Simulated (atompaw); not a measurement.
# LDA (PW92) PAW (atompaw) dataset for manganese (Mn), scalar-relativistic all-electron reference.

Input for atompaw 4.2.0.5:

```
Mn 25
LDA-PW scalarrelativistic loggrid 1500 logderivrange -6 5 276
4 4 3 0 0 0
4 0 1.75
4 1 0
3 2 5
0 0 0
c
c
c
v
c
v
v
v
2
2.45 2.40 2.25 1.35
y
-0.1
n
n
y
0.15
n
custom rrkj gramschmidtortho sinc
bessel
2.45
2.45
1.50
2.45
1.35
1.35
PWSCFOUT
UPFDX 0.0125d0 UPFXMIN -7.d0 UPFZMESH 25.d0
END
```

Command:

```bash
atompaw < Mn.input > Mn.log
```

The program printed (summary file):

```
Completed calculations for Mn (AE)

 Exchange-correlation type: LDA, Perdew-Wang correlation

 Radial integration grid is logarithmic
 r0 =   3.3078265E-04 h =   8.2695663E-03   n =      1500 rmax =   8.0000000E+01

 Scalar relativistic calculation

 AEatom converged in  31 iterations
   nz     =  25.00
   delta  =       5.439942656222E-17

 All Electron Orbital energies:
  n  l      occupancy      energy
  1  0      2.0000000E+00 -4.7160732E+02
  2  0      2.0000000E+00 -5.4690586E+01
  3  0      2.0000000E+00 -6.4192112E+00
  4  0      1.7500000E+00 -5.0812385E-01
  2  1      6.0000000E+00 -4.6426835E+01
  3  1      6.0000000E+00 -4.1469983E+00
  4  1      0.0000000E+00 -2.0849836E-01
  3  2      5.0000000E+00 -6.5585037E-01

 Total energy
   Total                    :    -2312.17136188802669

 ---
 Completed calculations for Mn (SC)

 Exchange-correlation type: LDA, Perdew-Wang correlation

 Radial integration grid is logarithmic
 r0 =   3.3078265E-04 h =   8.2695663E-03   n =      1500 rmax =   8.0000000E+01

 Scalar relativistic calculation

 SCatom converged in   2 iterations
   nz     =  25.00
   delta  =       7.040956272053E-18

 Valence Electron Orbital energies:
  n  l      occupancy      energy
   4  0      1.7500000E+00 -5.0812385E-01
   3  1      6.0000000E+00 -4.1469983E+00
   4  1      0.0000000E+00 -2.0849836E-01
   3  2      5.0000000E+00 -6.5585037E-01

 Total energy
   Total                    :    -2312.17136188586164
   Valence                  :     -224.63981413485641

 PAW parameters:
       lmax =            2
         rc =    2.4606091828746788
        irc =         1079
   rc_shape =    2.4003075597998667
    rc_vloc =    2.2652875454899202
    rc_core =    1.3564768432245748
   Vloc: truncated form - Vps(r)=A.sin(qr)/r for r<rc
   Projector type: RRKJ pseudization + Gram-Schmidt ortho.
   Sinc^2 compensation charge shape zeroed at   2.4003E+00

 Number of basis functions     6
 No.   n  nodes  l      Energy         Cp coeff         Occ
  1    4    3    0   -0.5081239E+00  0.1000000E+01  0.1750000E+01
  2  999    4    0   -0.1000000E+00  0.3678243E-02  0.0000000E+00
  3    3    1    1   -0.4146998E+01  0.1000000E+01  0.6000000E+01
  4    4    2    1   -0.2084984E+00  0.7473808E+00  0.0000000E+00
  5    3    0    2   -0.6558504E+00  0.1000000E+01  0.5000000E+01
  6  999    1    2    0.1500000E+00  0.2106062E-01  0.0000000E+00

 Eigenvalues of overlap operator (in the basis of projectors):
    1        2.94633624E-01
    2        7.10666530E-01
    3        1.00985286E+00
    4        1.77447058E+00
    5        7.03566409E+00
    6        4.39959692E+01

 Orbital leakage outside PAW augmentation regions
   orb  is_core?  %out_of_sphere
   1 0    T           0.00
   2 0    T           0.00
   3 0    T           0.05
   4 0    F          64.28
   2 1    T           0.00
   3 1    F           0.21
   4 1    F          85.04
   3 2    F           6.19

 Summary of PAW energies
   Total valence energy     :   -224.63981669660984
   Smooth energy            :     43.38253958386252
   One center               :   -268.02235628047237
   Smooth kinetic           :     50.31470814777970
   Vloc energy              :      5.03895271824769
   Smooth exch-corr         :    -13.07472656117911
   One-center xc            :    -86.28395613558149
```

The run took about 3.4 s on one core of a shared server CPU.
